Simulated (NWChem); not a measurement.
CH6BF2N; SMILES of its parts CB(F)F.N

```xyz
11

B      0.1636    -0.1042     0.0000
F      0.8713     0.2067     1.1491
F      0.8713     0.2067    -1.1491
C     -0.5566    -1.5306     0.0000
H      0.2134    -2.3190     0.0000
H     -1.1819    -1.6997    -0.8928
H     -1.1819    -1.6997     0.8928
N     -1.0296     1.0919     0.0000
H     -1.6191     1.0280    -0.8300
H     -0.5664     2.0027     0.0000
H     -1.6191     1.0280     0.8300
```
Atoms are numbered in this order, from 1.

Results from NWChem. Pople sets run with spherical d functions. Medium grid unless said otherwise, to which SCAN and Minnesota functionals are sensitive. Structure relaxed at the PBE0/def2-SVP level. Hybrids' shares of exact exchange are those that their runs print; pure functionals count as 0. The functionals differ in more than this share.

| row | share of exact exchange | orbital gap (eV) |
|---|---|---|
| PBE/6-31G* | 0.00 | 6.32 |
| KT2/6-31G* | 0.00 | 6.42 |
| TPSSh/6-31G* | 0.10 | 7.82 |
| B3LYP/6-31G* | 0.20 | 8.30 |
| PW6B95/6-31G* | 0.28 | withheld |
| M05-2X/6-31G* | 0.56 | 11.82 |

Question: Fit a straight line of the last column on the one before it, predict the withheld value, and compare with the run.

Answer: 
1. Means of the 5 shown rows: x = 0.172, y = 8.136. Slope Σ(x − x̄)(y − ȳ)/Σ(x − x̄)² = 2.064/0.2157 = 9.571; intercept 6.490.
2. The shown rows scatter about the line by 0.192 (root mean square); the largest residual is +0.37, at TPSSh/6-31G*.
3. At x = 0.28 (PW6B95/6-31G*; inside the shown range) the line gives 9.17.
4. The run gives 9.13, -0.04 from the line, 0.2 times the scatter.
